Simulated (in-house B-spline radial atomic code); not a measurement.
A calculation on U²⁺ (with a hole in an inner shell): its settings, and results tabulated from the run. All numbers are computed (Dirac-Kohn-Sham PBE0, spherical fractional occupations; Fermi nucleus of rms radius 5.8571 fm) with an all-electron radial atomic-structure program (B-spline basis), not measured.

Command:
```bash
python run_scf.py task.json out
```
Settings (nuclear radius in fm, mass in u):
```
Z                92
configuration    1s2 2s2 2p6 3s1 3p6 3d10 4s2 4p6 4d10 4f14 5s2 5p6 5d10 5f3 6s2 6p6 7s2
hamiltonian      dirac
method           pbe0
spin_polarised   False
nucleus          fermi
rms_radius       5.8571
atomic_mass      238.05079
speed_of_light   137.035999084
```

Output (hartree, bohr):
```
 radial grid: 80 intervals, B-splines of order 8, outer radius 60 bohr

 iter        energy (Eh)    residual
    1      -27848.385426    1.47e+00
    2      -27854.362428    3.58e-01
    3      -27858.948780    8.46e-02
    4      -27859.181722    2.93e-02
    5      -27859.205135    1.23e-02
    6      -27859.208774    2.65e-03
    7      -27859.208913    9.87e-04
    8      -27859.208954    1.82e-04
    9      -27859.208955    1.50e-05
   10      -27859.208955    6.29e-07

 total energy                    -27859.20895
 kinetic                           33997.1144
 electron-nucleus                 -71651.8346
 Hartree                           10264.6668
 exact exchange                     -113.5124
 exchange-correlation               -355.6432

 first-order corrections (not in the total)
   Gaunt                            41.5992
   retardation                      -4.3904
   frequency dependence             -1.0056
   self-energy                      33.4392
   Uehling                          -8.3321
   Wichmann-Kroll                    0.4440
   recoil                            0.0363

 orbital      occ     eigenvalue          <r>       <r^2>       <1/r>       <r^4>     <1/r^2>       r_max    small
 1s1/2      2.000     -4263.2368    0.0136594 0.000262067     122.427 1.96283e-07     40934.1    0.008131  1.27e-01
 2s1/2      2.000      -801.6884    0.0565273  0.00385697     30.9739 2.65915e-05     6508.94     0.04856  3.00e-02
 2p1/2      2.000      -773.8584    0.0457547   0.0026553     30.9497 1.51858e-05     2090.53     0.03464  3.02e-02
 2p3/2      4.000      -632.9771     0.055962  0.00381724     22.7979 2.86456e-05     713.952     0.04356  2.55e-02
 3s1/2      1.000      -204.8014     0.146858   0.0248415     11.3046 0.000937493     1544.87      0.1368  1.04e-02
 3p1/2      2.000      -192.6321     0.137821   0.0222718      11.224 0.000791832     514.413      0.1266  1.03e-02
 3p3/2      4.000      -159.8837     0.156065   0.0283241     9.06755  0.00125591      178.61      0.1442  8.97e-03
 3d3/2      4.000      -139.6050     0.134499    0.021219     8.96605 0.000791611     101.285      0.1109  8.85e-03
 3d5/2      6.000      -132.9501     0.139882   0.0228242     8.53057 0.000903161     89.5762      0.1155  8.51e-03
 4s1/2      2.000       -53.9015     0.317958    0.114263     4.87078   0.0186985     425.971      0.3036  3.79e-03
 4p1/2      2.000       -48.0929     0.315864    0.113667     4.76483   0.0189323     140.296      0.2992  3.70e-03
 4p3/2      4.000       -39.4240     0.351454    0.140322     4.02608   0.0286846     49.4723      0.3329  3.18e-03
 4d3/2      4.000       -30.0632     0.347173    0.138883     3.85189    0.029705     26.9627      0.3201  2.97e-03
 4d5/2      6.000       -28.4508      0.35785     0.14732      3.6981   0.0333274     23.8691      0.3298  2.84e-03
 4f5/2      6.000       -16.1385     0.344137    0.138432     3.45052   0.0339822     14.4184      0.2785  2.52e-03
 4f7/2      8.000       -15.7056     0.349389    0.142542     3.39222   0.0359388     13.8844      0.2827  2.47e-03
 5s1/2      2.000       -12.8474      0.66067    0.487784     2.16666    0.332976     109.951      0.6285  1.22e-03
 5p1/2      2.000       -10.5297      0.68565    0.527677     2.05904    0.396606     34.6597      0.6454  1.13e-03
 5p3/2      4.000        -8.4444     0.761394    0.650273     1.78648    0.602823     12.4381      0.7147  9.55e-04
 5d3/2      4.000        -4.9746     0.846627    0.813219      1.5721     0.99404      5.9627      0.7682  7.68e-04
 5d5/2      6.000        -4.6559     0.873274    0.865094     1.51445      1.1261     5.27691      0.7909  7.27e-04
 5f5/2      1.286        -0.8933      1.28252     1.97695     1.02574     7.68409     1.83391      0.9922  3.58e-04
 5f7/2      1.714        -0.8550      1.31166     2.07122     1.00273     8.49428     1.74331        1.01  3.44e-04
 6s1/2      2.000        -2.6365      1.43403     2.29215    0.930124     7.45112     23.2599       1.326  3.10e-04
 6p1/2      2.000        -1.9150      1.58103     2.79915    0.834992     11.3945     6.57629       1.435  2.55e-04
 6p3/2      4.000        -1.5385      1.78589     3.57209    0.723267     18.6425     2.31975        1.61  2.01e-04
 7s1/2      2.000        -0.6621      3.32604     12.2748    0.380916     211.734     3.96689       3.058  6.14e-05
```

Run time, properties included: 1.6 s on 1 thread of Intel(R) Xeon(R) Platinum 8488C, with other jobs on the host.

For the Dirac Hamiltonian the kinetic term is c α·p + (β - 1)c².

Caution: exact exchange at fractional occupations of open shells leaves self-interaction of up to several eV.
